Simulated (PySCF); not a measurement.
Geometry (Å), atoms numbered from 1 in this order:
```xyz
21

W     0.178   -0.130   -1.054
C     0.143   -0.178    1.132
C     1.142   -0.971    1.919
O    -0.637    0.425    1.987
C    -1.687    1.284    1.577
H     2.096   -0.416    1.911
H     0.829   -1.109    2.964
H     1.344   -1.940    1.443
H    -2.062    1.763    2.489
H    -2.489    0.700    1.106
H    -1.318    2.042    0.873
C     0.341   -0.198   -3.104
O     0.440   -0.245   -4.245
C     2.236   -0.214   -0.943
O     3.380   -0.264   -0.898
C    -1.864   -0.035   -1.296
O    -2.994    0.026   -1.487
C     0.259    1.929   -1.129
O     0.299    3.074   -1.190
C     0.101   -2.192   -1.010
O     0.074   -3.336   -0.975
```

Geometry: PBE0-D3(BJ)/def2-SVP; GIAO shifts from PySCF, gas phase, scalar relativity only through the core potential, averaged over equivalent atoms.

At KT2/pcSseg-1 (def2-TZVP on W) (308 basis functions):
| atoms | δ (ppm) |
| --- | --- |
| C2 | 307.9 |
| C12 | 202.4 |
| C14/C16/C18/C20 | 193.5 |
| C5 | 66.6 |
| C3 | 48.5 |
| O13 | 432.1 |
| O15/O17/O19/O21 | 392.9 |
| O4 | 380.1 |
| H9/H10/H11 | 4.52 |
| H6/H7/H8 | 2.95 |

δ = σ(ref) − σ, references computed at the same level: ¹³C (σ = 183.22 ppm), ¹H (σ = 31.18 ppm) against TMS; ¹⁷O (σ = 330.66 ppm) vs H2O.

Question: Estimate the result of repeating the calculation with PBE0/pcSseg-1 (def2-TZVP on W).

Answer: 
```json
{"atoms": "C2", "δ at PBE0/pcSseg-1 (def2-TZVP on W)": "350.4", "change": "+42.5"}
{"atoms": "C12", "δ at PBE0/pcSseg-1 (def2-TZVP on W)": "225.6", "change": "+23.2"}
{"atoms": "C14/C16/C18/C20", "δ at PBE0/pcSseg-1 (def2-TZVP on W)": "216.1", "change": "+22.6"}
{"atoms": "C5", "δ at PBE0/pcSseg-1 (def2-TZVP on W)": "66.4", "change": "-0.2"}
{"atoms": "C3", "δ at PBE0/pcSseg-1 (def2-TZVP on W)": "49.6", "change": "+1.1"}
{"atoms": "O13", "δ at PBE0/pcSseg-1 (def2-TZVP on W)": "455.1", "change": "+23.0"}
{"atoms": "O15/O17/O19/O21", "δ at PBE0/pcSseg-1 (def2-TZVP on W)": "413.8", "change": "+20.9"}
{"atoms": "O4", "δ at PBE0/pcSseg-1 (def2-TZVP on W)": "399.2", "change": "+19.1"}
{"atoms": "H9/H10/H11", "δ at PBE0/pcSseg-1 (def2-TZVP on W)": "4.58", "change": "+0.06"}
{"atoms": "H6/H7/H8", "δ at PBE0/pcSseg-1 (def2-TZVP on W)": "3.02", "change": "+0.07"}
```

References, each an isolated molecule treated in the same way: ¹³C (184.41 ppm), ¹H (31.27 ppm) against TMS; ¹⁷O (334.56 ppm) against H2O.

The largest change is at C2 (carbon bonded to C, O, W). Cost: 308 basis functions. The order of the carbon signals is the same at both levels.

W is described by an effective core potential, so it has no shielding of its own here; spin–orbit effects on the atoms bonded to it, which can be large, are absent, and the values of these neighbours are rough. Unscaled 17O shifts of doubly bonded oxygen tend to come out too high, by tens of ppm or more. Experimental scales use liquid or dissolved standards, which lie at an offset from isolated H2O (liquid H2O: subtract about 36 ppm).

Wall-clock times with 21 atoms in the input: KT2/pcSseg-1 W:def2-TZVP NMR shielding, 64 s; PBE0/pcSseg-1 W:def2-TZVP NMR shielding, 78 s. They ran on 2 threads of AMD EPYC 9R45. This isn't a like-for-like benchmark. The hosts were shared with other jobs, which can slow a run.
